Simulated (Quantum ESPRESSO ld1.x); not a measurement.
Species: Pa16+. Configuration: [Xe] 4f14 5d7 (the NIST ground configuration). Calculated with ld1.x of Quantum ESPRESSO 7.5: scalar-relativistic Kohn-Sham, LDA (Slater exchange, VWN5 correlation), spin-polarised, spherical densities, point nucleus; open shells are filled with parallel spins first.

Radial electron density D(r) = 4 pi r^2 rho(r):

```
   r/bohr * D(r) (the largest magnitude, 177, reaches the edge; | marks zero)
 0.002115 |               *
 0.002776 |                     *
 0.003614 |                          *
 0.004744 |                                *
 0.006227 |                                     *
 0.008108 |                                       *
  0.01064 |                                       *
  0.01386 |                                    *
  0.01819 |                                   *
  0.02388 |                                       *
  0.03109 |                                               *
  0.04081 |                                                      *
  0.05356 |                                                   *
  0.06975 |                                           *
  0.09155 |                                              *
   0.1192 |                                                    *
   0.1565 |                                           *
   0.2054 |                               *
   0.2674 |                                   *
    0.351 |                                 *
   0.4571 |                  *
      0.6 |           *
   0.7875 |        *
    1.025 |   *
    1.346 |*
    1.767 *
    2.301 *
```

D(r) has 4 maxima, at r = 0.00878, 0.0428, 0.120, 0.297 bohr, and minima at 0.0176, 0.0762, 0.214 bohr, inside which lie 1.85, 10.87, 30.22 electrons.

The calculation behind this took 0.81 s of wall time on one thread (processor not recorded).
